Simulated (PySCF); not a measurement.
A homologous series of growing length: n-germane fluoro/fluoro. All species are isolated molecules in the gas phase. One relaxed conformer stands for each flexible species; it need not be the lowest. Strings in code marks are SMILES.

The four lowest singlet excitations (Tamm–Dancoff). Method: PBE0-D3(BJ)/def2-TZVP // PBE-D3(BJ)/def2-SVP run with PySCF. Excitations are Tamm–Dancoff values on a coarser integration grid. The basis has no diffuse functions, so Rydberg states are missing or too high.

```json
[
 {"state": "S1", "energy (eV)": "5.49", "wavelength (nm)": "226", "oscillator strength": "0.779"},
 {"state": "S2", "energy (eV)": "6.07", "wavelength (nm)": "204", "oscillator strength": "0.001"},
 {"state": "S3", "energy (eV)": "6.28", "wavelength (nm)": "197", "oscillator strength": "0.011"},
 {"state": "S4", "energy (eV)": "6.32", "wavelength (nm)": "196", "oscillator strength": "0.243"}
]
```

### Question
Name which member gives these states.
A) `[F][GeH2][GeH2][GeH2][GeH2][GeH2][GeH2][GeH2][F]`
B) `[F][GeH2][GeH2][GeH2][GeH2][GeH2][GeH2][GeH2][GeH2][F]`
C) `[F][GeH2][GeH2][GeH2][GeH2][GeH2][F]`
D) `[F][GeH2][GeH2][GeH2][GeH2][F]`

### Answer
C, `[F][GeH2][GeH2][GeH2][GeH2][GeH2][F]`
